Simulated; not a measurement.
Results of a calculation; reference values are marked as such.
All-electron atom: Fr26+ in [Kr] 4d10 4f14 5s1.

Level of theory: Dirac Kohn-Sham, LB94 model potential, spin-unpolarised, spherical densities, finite nucleus; Fermi nuclear charge, rms radius 5.6951 fm (a radial shooting solver on a logarithmic mesh with Libxc functionals).

Energy parts (hartree):
part                   energy
kinetic            28705.1606
electron-nucleus  -59819.5462
Hartree             7490.0806
(The LB94 potential has no energy functional, so no total or exchange-correlation energy is given.)

Orbitals (lengths in bohr, moments of r in powers of bohr; r(90%) holds 90 % of the orbital's charge):
orbital  occ.  eigenvalue (hartree)      <r^2>  r(90%)  small-component weight
1s1/2       2             -3753.841  0.0003050  0.0272                1.12e-01
2s1/2       2             -708.2765   0.004527  0.0967                2.61e-02
2p1/2       2             -683.7774   0.003147  0.0840                2.63e-02
2p3/2       4             -575.9902   0.004316  0.0967                2.27e-02
3s1/2       2             -194.0624    0.02922   0.235                8.90e-03
3p1/2       2             -182.7250    0.02634   0.227                8.88e-03
3p3/2       4             -158.2218    0.03249   0.250                7.83e-03
3d3/2       4             -139.6034    0.02453   0.225                7.73e-03
3d5/2       6             -134.4752    0.02619   0.231                7.46e-03
4s1/2       2             -65.56516     0.1367   0.498                3.17e-03
4p1/2       2             -60.51073     0.1368   0.503                3.09e-03
4p3/2       4             -54.24209     0.1647   0.550                2.68e-03
4d3/2       4             -45.97518     0.1649   0.560                2.50e-03
4d5/2       6             -44.78740     0.1736   0.574                2.40e-03
4f5/2       6             -33.96783     0.1664   0.584                2.10e-03
4f7/2       8             -33.66212     0.1705   0.591                2.06e-03
5s1/2       1             -30.96521     0.5117   0.945                1.23e-03
5p1/2       0             -28.86491     0.5383   0.973                1.17e-03
5p3/2       0             -26.92641     0.6172    1.04                1.07e-03
6s1/2       0             -18.32935      1.401    1.54                6.58e-04

The highest occupied level is 5s1/2 at -842.61 eV. Summed over all electrons, <r^2> = 6.311 bohr^2, which gives a Langevin (diamagnetic) susceptibility term of -5 x 10^-6 cm^3/mol. For comparison, the ionisation energy in NIST's Atomic Spectra Database is 850 eV (theoretical). In exact Kohn-Sham theory the highest level is minus the ionisation energy, but local and semilocal functionals leave it too shallow, through self-interaction and a potential that decays too fast; potentials with the right tail come closer. The electron density at the nucleus is 4.087e+06 e/bohr^3. The density falls to 0.001 e/bohr^3 at r = 1.38 bohr.

Beside tabulated values, note that spin-unpolarised runs miss the spin-polarisation part of the exchange energy of open shells.

Timing: the calculation behind this took 0.23 s (wall time) on one thread (processor not recorded).
